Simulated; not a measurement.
Born–Oppenheimer molecular dynamics of Cl2FGaH2 (6 atoms, charge 0, multiplicity 1). It starts at the highest image of a converged band, a first-order saddle point between two minima.

These are results of RKS r2SCANh-D4/def2-SVP, not measurements.

```json
{
 "ensemble": "NVE (velocity Verlet)",
 "time step": "0.5 fs",
 "steps asked": "200",
 "starting velocities drawn for": "300 K",
 "seed": "6907"
}
```

Frames 1 fs apart, positions in Å, forces in eV/Å.

Velocities at 65 fs (Å/ps):

```
Ga 0.61 3.52 2.88
Cl -1.50 2.00 -6.27
Cl -1.91 -1.32 0.23
H 3.96 7.42 12.48
F 4.72 -13.06 0.08
H -15.68 -28.80 -0.68
```

```xyz
6
Properties=species:S:1:pos:R:3:forces:R:3 time_fs=65 energy_less_start_eV=-0.272 T=827
Ga 0.034 -0.212 -0.057 0.97 -0.01 0.62
Cl 0.101 -0.038 2.218 -0.13 0.65 -0.31
Cl 1.923 0.308 -1.020 -0.66 -0.16 0.38
H -1.308 -0.333 -0.758 -0.26 0.04 -0.12
F 0.405 -2.177 0.711 0.08 -0.90 -1.42
H 0.367 -1.864 1.598 0.01 0.38 0.85
6
Properties=species:S:1:pos:R:3:forces:R:3 time_fs=66 energy_less_start_eV=-0.282 T=845
Ga 0.035 -0.208 -0.054 1.04 -0.04 0.66
Cl 0.100 -0.036 2.212 -0.12 0.62 -0.27
Cl 1.921 0.306 -1.020 -0.64 -0.15 0.36
H -1.305 -0.325 -0.747 -0.35 0.02 -0.18
F 0.410 -2.190 0.711 0.06 -0.81 -1.31
H 0.351 -1.891 1.601 0.01 0.36 0.74
6
Properties=species:S:1:pos:R:3:forces:R:3 time_fs=67 energy_less_start_eV=-0.296 T=872
Ga 0.036 -0.204 -0.051 1.05 -0.10 0.65
Cl 0.098 -0.034 2.205 -0.12 0.58 -0.21
Cl 1.919 0.305 -1.020 -0.61 -0.14 0.34
H -1.306 -0.318 -0.736 -0.39 0.01 -0.21
F 0.414 -2.204 0.710 0.01 -0.59 -0.82
H 0.336 -1.915 1.612 0.05 0.24 0.24
6
Properties=species:S:1:pos:R:3:forces:R:3 time_fs=68 energy_less_start_eV=-0.304 T=888
Ga 0.037 -0.201 -0.048 0.99 -0.16 0.59
Cl 0.096 -0.031 2.199 -0.11 0.53 -0.14
Cl 1.916 0.303 -1.019 -0.57 -0.13 0.33
H -1.311 -0.310 -0.728 -0.35 0.00 -0.20
F 0.419 -2.218 0.708 -0.08 -0.34 -0.21
H 0.321 -1.936 1.624 0.12 0.10 -0.37
6
Properties=species:S:1:pos:R:3:forces:R:3 time_fs=69 energy_less_start_eV=-0.305 T=890
Ga 0.038 -0.198 -0.045 0.86 -0.23 0.50
Cl 0.095 -0.029 2.192 -0.10 0.49 -0.07
Cl 1.914 0.302 -1.018 -0.54 -0.12 0.31
H -1.318 -0.302 -0.722 -0.25 0.01 -0.16
F 0.424 -2.232 0.707 -0.17 -0.15 0.26
H 0.307 -1.956 1.633 0.20 0.00 -0.84
6
Properties=species:S:1:pos:R:3:forces:R:3 time_fs=70 energy_less_start_eV=-0.308 T=896
Ga 0.039 -0.194 -0.042 0.68 -0.27 0.39
Cl 0.093 -0.026 2.186 -0.10 0.46 0.00
Cl 1.911 0.300 -1.018 -0.50 -0.11 0.28
H -1.329 -0.294 -0.717 -0.11 0.01 -0.10
F 0.429 -2.246 0.706 -0.23 -0.05 0.46
H 0.295 -1.976 1.634 0.25 -0.04 -1.02
6
Properties=species:S:1:pos:R:3:forces:R:3 time_fs=71 energy_less_start_eV=-0.317 T=914
Ga 0.040 -0.191 -0.038 0.48 -0.28 0.27
Cl 0.091 -0.023 2.179 -0.09 0.45 0.05
Cl 1.908 0.299 -1.017 -0.46 -0.11 0.26
H -1.339 -0.286 -0.714 0.05 0.00 -0.04
F 0.433 -2.260 0.705 -0.23 -0.05 0.32
H 0.285 -1.997 1.626 0.25 -0.01 -0.85
6
Properties=species:S:1:pos:R:3:forces:R:3 time_fs=72 energy_less_start_eV=-0.327 T=932
Ga 0.042 -0.187 -0.035 0.28 -0.27 0.15
Cl 0.090 -0.020 2.173 -0.08 0.44 0.11
Cl 1.905 0.297 -1.016 -0.41 -0.10 0.23
H -1.350 -0.278 -0.710 0.20 0.00 0.02
F 0.438 -2.275 0.704 -0.17 -0.15 -0.16
H 0.278 -2.017 1.609 0.18 0.09 -0.34
6
Properties=species:S:1:pos:R:3:forces:R:3 time_fs=73 energy_less_start_eV=-0.326 T=930
Ga 0.043 -0.184 -0.032 0.10 -0.25 0.03
Cl 0.088 -0.017 2.166 -0.07 0.43 0.16
Cl 1.903 0.296 -1.016 -0.36 -0.09 0.20
H -1.359 -0.270 -0.707 0.32 -0.01 0.07
F 0.442 -2.289 0.703 -0.05 -0.31 -0.84
H 0.273 -2.037 1.590 0.06 0.24 0.38
6
Properties=species:S:1:pos:R:3:forces:R:3 time_fs=74 energy_less_start_eV=-0.316 T=911
Ga 0.045 -0.181 -0.028 -0.03 -0.25 -0.07
Cl 0.086 -0.014 2.160 -0.06 0.41 0.23
Cl 1.899 0.294 -1.014 -0.31 -0.08 0.17
H -1.365 -0.262 -0.703 0.40 -0.02 0.09
F 0.446 -2.304 0.701 0.06 -0.43 -1.41
H 0.268 -2.054 1.574 -0.06 0.37 0.98
6
Properties=species:S:1:pos:R:3:forces:R:3 time_fs=75 energy_less_start_eV=-0.312 T=904
Ga 0.046 -0.177 -0.025 -0.12 -0.26 -0.16
Cl 0.085 -0.011 2.154 -0.04 0.38 0.32
Cl 1.896 0.293 -1.014 -0.25 -0.07 0.15
H -1.366 -0.254 -0.698 0.42 -0.03 0.09
F 0.451 -2.318 0.699 0.07 -0.41 -1.46
H 0.262 -2.068 1.567 -0.08 0.38 1.06
6
Properties=species:S:1:pos:R:3:forces:R:3 time_fs=76 energy_less_start_eV=-0.319 T=917
Ga 0.048 -0.174 -0.022 -0.15 -0.29 -0.25
Cl 0.083 -0.007 2.147 -0.03 0.35 0.43
Cl 1.893 0.291 -1.013 -0.20 -0.06 0.12
H -1.364 -0.247 -0.692 0.40 -0.03 0.08
F 0.455 -2.333 0.696 -0.04 -0.21 -0.94
H 0.256 -2.079 1.570 0.02 0.24 0.56
```

Of the whole run (100 fs, mean temperature of the second half 710 K): The conserved energy stayed within 0.054 meV per atom of its start (net change 0.042 meV per atom), so the integration is sound. The kinetic energy rose, since the run started high on the potential surface and went downhill. It ends in pieces (Cl2GaH + FH), so much of that is their flight and rotation, not heat. A run of 0.1 ps of so small a system gives no equilibrium averages. The orbitals stay closed-shell, which can raise the energy where a bond breaks towards radicals; this wasn't checked here.

The run took 6.4 min on 4 threads of Arm Neoverse V1, on a shared host, peak memory 0.23 GiB.
